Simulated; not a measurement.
Reactions of Ge$_{3}$H$_{14}$Si$_{3}$, SMILES `[SiH3][SiH2][GeH2][GeH2][SiH2][GeH3]`.

Isolated molecules relaxed with PBE0-D4/def2-TZVP; ΔE leaves out vibrations. CBS: MP2 limit from def2 TZ/QZ plus the TZ coupled-cluster correction, frozen cores. This one scheme is used for every species. DFT in def2-TZVPP. For Ge outer-core shells are correlated without core-valence functions, which leaves a few kJ/mol of doubt a bond. Scalar relativity is left out up to krypton. One conformer a species, not always the lowest.

```tsv
reaction	CCSD(T)/CBS(def2) (kJ/mol)
`[SiH3][SiH2][GeH2][GeH2][SiH2][GeH3]` + `[SiH3][SiH2][SiH2][GeH3]` → 2 `[SiH3][SiH2][GeH2][SiH2][GeH3]`	0
`[SiH3][SiH2][GeH2][GeH2][SiH2][GeH3]` + `F[SiH2][GeH2][SiH3]` → `[SiH3][GeH2][SiH2][GeH2][SiH2][GeH3]` + `[F][GeH2][SiH2][SiH3]`	87
`[SiH3][SiH2][GeH2][GeH2][SiH2][GeH3]` + disilane → `[SiH3][SiH2][GeH2][SiH2][GeH3]` + `[SiH3][SiH2][GeH3]`	18
`[SiH3][SiH2][GeH2][GeH2][SiH2][GeH3]` + `[SiH3][SiH2][GeH2][SiH2][GeH3]` → `[SiH3][SiH2][GeH2][GeH2][SiH2][SiH3]` + `[GeH3][SiH2][GeH2][SiH2][GeH3]`	?
`[SiH3][SiH2][GeH2][GeH2][SiH2][GeH3]` + `C[SiH3]` → `[CH3][GeH3]` + `[SiH3][SiH2][GeH2][GeH2][SiH2][SiH3]`	27
`[SiH3][SiH2][GeH2][GeH2][SiH2][GeH3]` + CH₃SH → `CS[SiH2][SiH3]` + `[GeH3][SiH2][GeH2][GeH3]`	?
`[SiH3][SiH2][GeH2][GeH2][SiH2][GeH3]` + `[SiH3][SiH2][GeH2][SiH2][SiH3]` → `[SiH3][SiH2][GeH2][GeH2][SiH2][SiH3]` + `[SiH3][SiH2][GeH2][SiH2][GeH3]`	0
`[SiH3][SiH2][GeH2][GeH2][SiH2][GeH3]` + `[OH][GeH3]` → `[GeH3][SiH2][GeH2][GeH3]` + `[OH][GeH2][SiH2][SiH3]`	16
`[SiH3][SiH2][GeH2][GeH2][SiH2][GeH3]` → `[SiH3][GeH2][GeH2][SiH2][GeH3]` + `[SiH2]`	?
`[SiH3][SiH2][GeH2][GeH2][SiH2][GeH3]` + PH₃ → `[SiH3]P` + `[SiH3][GeH2][GeH2][SiH2][GeH3]`	-8
```

Problem. Fill in the missing values. (Best estimate.)

Solution. The program gave: `[SiH3][SiH2][GeH2][GeH2][SiH2][GeH3]` + `[SiH3][SiH2][GeH2][SiH2][GeH3]` → `[SiH3][SiH2][GeH2][GeH2][SiH2][SiH3]` + `[GeH3][SiH2][GeH2][SiH2][GeH3]`: 0.0 kJ/mol; `[SiH3][SiH2][GeH2][GeH2][SiH2][GeH3]` + CH₃SH → `CS[SiH2][SiH3]` + `[GeH3][SiH2][GeH2][GeH3]`: -21.3 kJ/mol; `[SiH3][SiH2][GeH2][GeH2][SiH2][GeH3]` → `[SiH3][GeH2][GeH2][SiH2][GeH3]` + `[SiH2]`: +247.2 kJ/mol.

Largest T1 diagnostic: 0.014, for `[SiH2]`.

Wall times of runs on species here (3 to 20 atoms): PBE0-D4/def2-TZVPP single point (22 runs), 0.25 to 7 s each on 2 to 8 threads, plus one NVIDIA H100 GPU for 8 of the runs; CCSD(T)/def2-TZVPP single point (22 runs), 0.35 s to 4.2 min each on 2 to 8 threads, plus one NVIDIA H100 GPU for 8 of the runs; PBE0-D4/def2-TZVP relaxation (22 runs), 1.3 to 57 s each on 2 to 8 threads, plus one NVIDIA H100 GPU for 8 of the runs; PBE0-D4/def2-TZVP vibrational analysis (12 runs), 0.9 s to 5.2 min each on 2 to 8 threads, plus one NVIDIA H100 GPU for one of the runs. They ran on various AMD EPYC, Arm Neoverse and Intel Xeon processors (where recorded). Some hosts and some GPUs were shared, and the program was a development build.
